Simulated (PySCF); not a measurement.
## $^{33}$S chemical shifts

PySCF 2.14.0 with density-fitted response routines calculation with coordinates at the GFN2-xTB level and σ from GIAO-PBE0/pcSseg-1; one averaged value for each set of equivalent atoms, no solvent model, non-relativistic, one conformer.

Shieldings were converted by a linear fit to measured shifts: $^{33}$S (scatter 33.3 ppm rms vs sulfate, solution or neat liquid). A few per cent of atoms miss by over 2 rms, more outside the fitted compound classes.

(1) Give the $^{33}$S shifts of `CC[C@H]1CS1`, `CC1=C(C)CP(C)(=S)C1`.

(2) Order these by $^{33}$S shift, lowest first.
A. CC1(C)CS1
B. COC(=O)c1nnsc1[SiH3]
C. CC#CP(=S)(CC)CC

## Answers

(1) 
| compound | environment | δ (ppm) |
| --- | --- | --- |
| CC[C@H]1CS1 | sulfide sulfur | -511 |
| CC1=C(C)CP(C)(=S)C1 | sulfur bonded to P | -527 |

(2) C (-512 ppm, sulfur bonded to P), A (-442 ppm, sulfide sulfur), B (236 ppm, aromatic ring sulfur).

Run times: 5 timed runs behind this (PBE0/pcSseg-1 NMR shielding; inputs of 13 to 22 atoms) needed 10 s to 2 min of wall time each (median 55 s), on one thread of Arm Neoverse V1 (where recorded). Some hosts were shared with other jobs.
